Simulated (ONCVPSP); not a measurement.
# PBEsol ONCV dataset for germanium, fully relativistic all-electron reference.

```json
{
  "Element": "germanium",
  "Generator": "ONCVPSP 4.0.1",
  "Type": "optimised norm-conserving Vanderbilt (ONCV)",
  "Functional": "PBEsol",
  "Relativity": "fully relativistic",
  "Frozen core": "[Ne]",
  "Valence charge": "22",
  "Reference configuration": "3s2 3p6 3d10 4s1.75 4p2.25",
  "Partial waves": "3s+4s: rc 1.25 bohr, ncon 5, nbas 8, qcut 9.4 1/bohr, 2 projectors; 3p+4p: rc 0.90 bohr, ncon 5, nbas 8, qcut 15.2 1/bohr, 2 projectors; 3d: rc 0.90 bohr, ncon 4, nbas 9, qcut 17.4 1/bohr, local",
  "Local potential": "the d channel",
  "Core correction": "none"
}
```

Open shells are filled in proportion to 2j + 1.

**Question.** Estimate the cutoffs (Ha) at which the residual kinetic energy of the hardest occupied pseudo-wave falls to 1 and 0.1 mHa per electron.

**Answer.** 122 Ha and 136 Ha.

**Question.** What does a ghost test show?

**Answer.** No bound ghost flagged; GHOST(+) flags only above 600 eV.

**Question.** Which valence shell sets the plane-wave cutoff?

**Answer.** 3d: 122 Ha for 1 mHa per electron, against 57 Ha for 3p.

**Question.** Tests: 3s2 3p6 3d10 4s2 4p2; 3s2 3p6 3d10 4s2 4p1; 3s2 3p6 3d10 4s2 4p0; 3s2 3p6 3d9 4s2 4p2. Which has the largest error in its energy relative to the reference configuration, and how large is it?

**Answer.** 3s2 3p6 3d9 4s2 4p2, with +6.7 meV (all-electron minus pseudo) on +36.72 eV.

Cost: the ONCVPSP run behind this took 5.3 s (wall time) on one thread (processor not recorded).
